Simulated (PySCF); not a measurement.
**Spin states of AtSe⁺**

Unrestricted PBE0; basis At def2-SVP with ECP60, Se def2-SVP; scalar-relativistic core potentials; PySCF 2.14. Outer shells of the fragments: At+ 5d10 6s2 6p4; Se 3d10 4s2 4p4.

Followed along the bond (rough minima from three points):

```tsv
2Ms+1	unpaired	⟨S²⟩ at the start	R at minimum (Å)	Te (eV)
3	π ↑↑	2.01	2.48	0.00
1	π ↑↓	1.01	2.47	0.26
1	none	0.00	2.47	1.05
5	σ ↑, π ↑↑↑	6.00	none in the scan	≤ 2.05
```

Solutions found at the starting distance of 2.640 Å, counted from the lowest of them; the search is not exhaustive and high or unbound solutions are not listed, so other states can lie among these:

| 2Ms+1 | unpaired | term | E (eV) | ⟨S²⟩ | ⟨Lz²⟩ | μ (D) |
| --- | --- | --- | --- | --- | --- | --- |
| 3 | π ↑↑ | ³Σ⁻ | 0.00 | 2.01 | 0.00 | 1.72 |
| 1 | π ↑↓ | mixed | 0.27 | 1.01 | 2.01 | 1.48 |
| 1 | none | mixed | 1.07 | 0.00 | 2.00 | 0.98 |
| 3 | π ↑↑ | mixed | 1.67 | 2.00 | 2.01 | -0.36 |
| 3 | σ ↑, π ↑ | mixed | 2.46 | 2.52 | 1.58 | 1.49 |
| 5 | σ ↑, π ↑↑↑ | ⁵Π | 2.47 | 6.00 | 1.00 | 1.61 |

A term symbol is given only where ⟨S²⟩ and ⟨Lz²⟩ are close to those of a pure state; real π, δ and φ orbitals otherwise mix terms. A positive dipole points towards Se; it is taken about the centre of mass and depends on that origin.

These are scalar-relativistic numbers at best; spin–orbit coupling would shift them, the dissociation energy most. Counting both spins, an empty level lies below a filled one in some of these solutions, because spin and occupation are held.

Time and hardware: the PySCF run behind this (2 atoms in its input) took 13 s of wall time on one thread of Intel Xeon 6975P-C (Granite Rapids). The host was shared with other jobs.
